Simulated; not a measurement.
All-electron atom: Ni4+ in [Ar] 3d6. All-electron calculation, non-relativistic Kohn-Sham, LDA (Slater exchange, VWN5 correlation), spin-unpolarised, spherical densities, point nucleus. Program: a radial shooting solver on a logarithmic mesh with Libxc functionals.

Normalised radial functions P(r) = r R(r), r in bohr:

```
   r/bohr * 2p (the largest magnitude, 2.09, reaches the edge; | marks zero)
 0.005097 *
 0.005839 |*
 0.006637 |*
 0.007604 |*
 0.008642 |*
 0.009822 |*
  0.01125 | *
  0.01279 | *
  0.01465 |  *
  0.01665 |   *
  0.01893 |    *
  0.02169 |     *
  0.02465 |      *
  0.02824 |        *
  0.03209 |          *
  0.03648 |             *
  0.04179 |                *
   0.0475 |                   *
  0.05441 |                       *
  0.06185 |                           *
  0.07085 |                                *
  0.08053 |                                     *
  0.09153 |                                         *
   0.1049 |                                              *
   0.1192 |                                                 *
   0.1365 |                                                    *
   0.1552 |                                                      *
   0.1764 |                                                      *
   0.2021 |                                                    *
   0.2297 |                                                 *
   0.2631 |                                           *
   0.2991 |                                     *
   0.3426 |                              *
   0.3894 |                       *
   0.4426 |                *
   0.5071 |          *
   0.5763 |      *
   0.6603 |   *
   0.7504 | *
   0.8529 |*
   0.9771 *
    1.111 *
    1.272 *
    1.446 *
    1.644 *
    1.883 *
     2.14 *
    2.452 *
    2.787 *
    3.193 *
    3.629 *
    4.124 *
    4.725 *
     5.37 *
    6.153 *
    6.993 *
```

2p: eigenvalue -905.06 eV, 0 radial nodes, <r> = 0.217 bohr, 90 % of the charge inside 0.355 bohr.

Timing: the calculation behind this needed 0.1 s (wall time) on one thread (processor not recorded).
